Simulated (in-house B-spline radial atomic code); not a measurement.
Whole-atom quantities along the 67-electron series, configuration [Kr] 4d10 4f14 5s2 5p5. Computed with an all-electron radial atomic-structure program (B-spline basis): non-relativistic Hartree-Fock, average of the configuration, point nuclei.

This level leaves out relativity, spin-orbit splitting included, which matters for heavy ions.

```tsv
ion	Z	E/Z² (Eh)	Σ<r²> (bohr²)	n(0)/Z³ (bohr⁻³)	Lamb diamagnetic shielding (ppm)	repulsion over attraction
Re8+	75	-2.8033	21.222	0.71616	8820.38	0.15378
Os9+	76	-2.8168	19.82	0.71654	8969.24	0.15268
Ir10+	77	?	?	?	?	?
Pt11+	78	-2.843	17.466	0.71729	9266.44	0.15042
Au12+	79	?	?	?	?	?
Hg13+	80	-2.8684	15.565	0.71802	9563.11	0.14813
Tl14+	81	-2.8808	14.743	0.71837	9711.28	0.14699
Pb15+	82	-2.8929	13.993	0.71871	9859.37	0.14584
Bi16+	83	?	?	?	?	?
Po17+	84	-2.9166	12.672	0.71939	10155.3	0.14355
At18+	85	-2.9281	12.088	0.71972	10303.2	0.14241
```

Problem. Fill in the row of Ir10+.

Solution. E/Z² (Eh): -2.83; Σ<r²> (bohr²): 18.577; n(0)/Z³ (bohr⁻³): 0.71692; Lamb diamagnetic shielding (ppm): 9117.91; repulsion over attraction: 0.15156.

Problem. Fill in the row of Au12+.

Solution. E/Z² (Eh): -2.8558; Σ<r²> (bohr²): 16.468; n(0)/Z³ (bohr⁻³): 0.71766; Lamb diamagnetic shielding (ppm): 9414.83; repulsion over attraction: 0.14928.

Problem. Fill in the row of Bi16+.

Solution. E/Z² (Eh): -2.9049; Σ<r²> (bohr²): 13.305; n(0)/Z³ (bohr⁻³): 0.71905; Lamb diamagnetic shielding (ppm): 10007.4; repulsion over attraction: 0.14469.

Problem. With what power of Z does the column «Σ<r²> (bohr²)» change over this range?

Solution. A fit of the logarithm of its size against log Z from Z = 75 to 85 has slope -4.48. Unscreened non-relativistic hydrogenic orbitals would give -2.

Cost: 11 timed runs behind this took 0.07 to 0.3 s of wall time each (median 0.12 s), on one thread (processor not recorded).
